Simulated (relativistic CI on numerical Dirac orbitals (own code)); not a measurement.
Calculated at this level of theory: Dirac-Coulomb-Breit CI, separate exchange-only KLI orbitals for each configuration, model QED, unscaled Slater integrals (own radial code, finite nucleus).

Configuration list (outside the closed core [Ne]): 3s2.3p6.3d, 3s2.3p5.3d2, 3s.3p6.3d2, 3s2.3p6.4s, 3s2.3p6.4p, 3s2.3p6.4d, 3s2.3p5.3d.4s, 3s2.3p6.4f, 3s2.3p5.3d.4p, 3s2.3p5.3d.4d, 3s2.3p6.5s, 3s2.3p5.3d.4f, 3s2.3p6.5p, 3s.3p6.3d.4s, 3s2.3p6.5d, 3s2.3p6.5f, 3s2.3p6.5g, 3s.3p6.3d.4p, 3s.3p6.4s2, 3s2.3p6.6s, 3s2.3p5.3d.5s, 3p6.3d3, 3p5.3d4, 3p5.3d3.4s, 3p6.3d2.4s, 3p5.3d2.4s2. Double excitations out of closed p, d and f shells are left out; levels of such configurations are missing from the list, as are those of other unlisted configurations, and high levels can miss mixing partners. These lack a partner that the ground configuration has and come out too high: 3s2.3p5.3d.4p, 3s2.3p5.3d.4d, 3s2.3p5.3d.4f, 3s2.3p5.3d.5s.

At this charge energies of transitions that change n are usually good to better than 1 %, and those within a shell (Δn = 0) to a few per cent.

Outline of the computed level scheme of Og C. Lowest level of each configuration: 3s2.3p6.3d 2D_3/2 at 0.00 eV; 3s2.3p5.3d2 4D°_3/2 at 476.71 eV; 3s.3p6.3d2 4F_3/2 at 4883.74 eV.

Some strong electric-dipole decays among the lowest 45 levels: 3s.3p6.3d2 4P_1/2 → 3s2.3p5.3d2 2P°_3/2 (5.2e+14 s⁻¹); 3s2.3p5.3d2 2D°_3/2 → 3s2.3p6.3d 2D_3/2 (5.1e+14 s⁻¹); 3s.3p6.3d2 2F_5/2 → 3s2.3p5.3d2 2G°_7/2 (3.7e+14 s⁻¹); 3s2.3p5.3d2 2P°_3/2 → 3s2.3p6.3d 2D_5/2 (3.3e+14 s⁻¹); 3s2.3p5.3d2 2D°_5/2 → 3s2.3p6.3d 2D_5/2 (3.3e+14 s⁻¹); 3s2.3p5.3d2 2F°_7/2 → 3s2.3p6.3d 2D_5/2 (3.2e+14 s⁻¹); 3s2.3p5.3d2 2P°_1/2 → 3s2.3p6.3d 2D_3/2 (2.5e+14 s⁻¹); 3s.3p6.3d2 4F_3/2 → 3s2.3p5.3d2 4D°_3/2 (2.1e+14 s⁻¹).

LS names give the leading component of a level, which can be under half, so a name can repeat, a term be missing and a line seem to break the LS rules.

Run time: the run behind this took 2.3 s of wall time on one thread of Intel Xeon Platinum 8375C (Ice Lake). The host was shared with other jobs, which can slow a run.
